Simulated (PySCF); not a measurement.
From one molecule to another.

First species: SbH₃.
Hydrogens: H2, H3, H4 on Sb1.

Second species: Cu(NH3)(vinyl), C2H6CuN (singlet state).
Geometry (PBE0-D3(BJ)/def2-SVP, Å), atoms numbered from 1 in this order:
```
atom  x, y, z in Å
Cu1   -0.0712   -0.3383    0.3954
N2    -0.0748   -0.3368    2.3715
H3    -0.4046   -1.2223    2.7588
H4    -0.6760    0.3956    2.7512
H5     0.8610   -0.1777    2.7481
C6    -0.0653   -0.3194   -1.4875
C7     0.2064    0.7414   -2.2654
H8    -0.3053   -1.2405   -2.0470
H9     0.4625    1.7277   -1.8556
H10    0.1919    0.6936   -3.3652
```

Levels: PBE0/def2-SVPD for dipole moment, HOMO energy, LUMO energy, HOMO–LUMO gap and static isotropic polarisability; TDDFT PBE0/def2-SVPD for lowest singlet excitation; TDA PBE0/def2-SVPD for lowest triplet excitation (Tamm–Dancoff). Geometries: PBE0-D3(BJ)/def2-SVP. All species are isolated and taken at one optimised geometry (atoms past krypton carry core potentials, spin–orbit coupling is left out); the electronic structure was computed with PySCF and density fitting.

```csv
property,column X,column Y
dipole moment,7.09 D,0.29 D
HOMO energy,-5.53 eV,-7.49 eV
LUMO energy,-0.70 eV,-0.14 eV
HOMO–LUMO gap,4.83 eV,7.35 eV
lowest singlet excitation,3.96 eV,6.31 eV
lowest triplet excitation (Tamm–Dancoff),3.47 eV,5.03 eV
static isotropic polarisability,66.8 au,46.6 au
```

Question: Which column belongs to which species?

Answer: Column X is the second species and column Y the first. The first has 4 atoms and 54 electrons, the second 10 and 54.

Question: How does each property change from the first species to the second?

Answer: dipole moment +6.80 D; HOMO energy +1.96 eV; LUMO energy -0.56 eV; HOMO–LUMO gap -2.52 eV; lowest singlet excitation -2.35 eV; lowest triplet excitation (Tamm–Dancoff) -1.56 eV; static isotropic polarisability +20.2 au.

On the first: The principal polarisabilities are 46.3, 46.3 and 47.3 au; their mean is the isotropic value. In wavenumbers S1 is 50900 cm⁻¹ (1 eV = 8065.54 cm⁻¹). Atoms past krypton carry effective core potentials; spin–orbit coupling is left out.

On the second: The vertical singlet–triplet gap S1 − T1 is 0.49 eV (TDDFT singlet less Tamm–Dancoff triplet; S1: HOMO→LUMO, weight 0.98; T1: HOMO→LUMO, weight 0.92). The polarisability is 9.89 Å³ as a volume (1 au = 0.148185 Å³), or 1.24 au for each of the 54 electrons.

Of two timed runs behind this (TDDFT PBE0/def2-SVPD; inputs of 4 to 10 atoms), the shorter took 1.7 s of wall time and the longer 53 s, on one thread of Intel Xeon at 2.5 GHz (where recorded). Some hosts were shared with other jobs, which can slow a run.
